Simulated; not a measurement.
All-electron atom: Al2+ in [Ne] 3s1 (the NIST ground configuration).

Method: non-relativistic Kohn-Sham, TPSS, spin-polarised, spherical densities, point nucleus; open shells are filled with parallel spins first; meta-GGA in the generalised Kohn-Sham scheme; computed with a radial shooting solver on a logarithmic mesh with Libxc functionals.

Energy parts (hartree):
part                      energy
total                 -241.47769
kinetic                241.12287
electron-nucleus      -568.48347
Hartree                104.00142
exchange-correlation   -18.11850

Orbitals (lengths in bohr, moments of r in powers of bohr; <r^-3> diverges for s and p1/2):
1s up: occ. 1; eigenvalue (hartree) -56.42069
1s down: occ. 1; eigenvalue (hartree) -56.41584
2s up: occ. 1; eigenvalue (hartree) -4.76653
2s down: occ. 1; eigenvalue (hartree) -4.75784
2p up: occ. 3; eigenvalue (hartree) -3.33578; <r^-3> 35.57
2p down: occ. 3; eigenvalue (hartree) -3.32734; <r^-3> 35.63
3s up: occ. 1; eigenvalue (hartree) -0.89649

The highest occupied level is 3s up at -24.395 eV. Summed over all electrons, <r^2> = 9.261 bohr^2, which gives a Langevin (diamagnetic) susceptibility term of -7.33 x 10^-6 cm^3/mol. The density falls to 0.001 e/bohr^3 at r = 3.37 bohr. Spin moment in Bohr magnetons: 1. For comparison, the ionisation energy in NIST's Atomic Spectra Database is 28.448 eV (measured). In exact Kohn-Sham theory the highest level is minus the ionisation energy, but local and semilocal functionals leave it too shallow, through self-interaction and a potential that decays too fast; potentials with the right tail come closer. The spin density at the nucleus is 4.087 e/bohr^3 (1s 0.101, 2s -0.020, 3s 4.006), a Fermi contact field of 214 T.

Timing: the calculation behind this took 0.11 s (wall time) on one thread (processor not recorded).
